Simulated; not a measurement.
Kinetic energies: the exact non-interacting value of the Kohn-Sham orbitals and orbital-free approximations, in hartree. Species: Zn2+ [Ar] 3d10; Og [Rn] 5f14 6d10 7s2 7p6; Ba2+ [Xe]; Cs+ [Xe]. All-electron calculation, non-relativistic Kohn-Sham, exchange-only LDA, spin-polarised, spherical densities, point nucleus. Program: a radial shooting solver on a logarithmic mesh with Libxc functionals. Every spin shell is full or empty, so the densities are truly spherical. Functionals are evaluated on that one density, not self-consistently.

| functional | Zn2+ | Og | Ba2+ | Cs+ |
|---|---|---|---|---|
| exact | 1772.95 | 46303.5 | 7874.24 | 7545.16 |
| Thomas-Fermi | 1660.0 | 44415 | 7468.3 | 7154.9 |
| von Weizsacker | 874.45 | 14373 | 3151.5 | 3036.9 |
| TF + vW | 2534.5 | 58788 | 10620 | 10192 |
| TF + vW/5 | 1834.9 | 47289 | 8098.6 | 7762.3 |
| LC94 | 1770.7 | 46316 | 7876.6 | 7548.2 |
| APBEK | 1772.3 | 46320 | 7880.3 | 7551.8 |
| revAPBEK | 1776.5 | 46371 | 7893.4 | 7564.5 |
| Perdew 92 | 1757.4 | 46015 | 7819.2 | 7493.0 |
| Pearson | 1749.6 | 45959 | 7801.7 | 7476.0 |
| LKT | 2186.3 | 52666 | 9316.7 | 8937.1 |
| PG1 | 2100.3 | 51243 | 9004.5 | 8636.3 |
| DePristo-Kress | 1769.1 | 46203 | 7862.7 | 7535.0 |
| Ernzerhof | 1764.1 | 46090 | 7838.9 | 7512.1 |

Cost: 4 timed runs behind this took 0.11 to 0.24 s of wall time each, on one thread (processor not recorded).
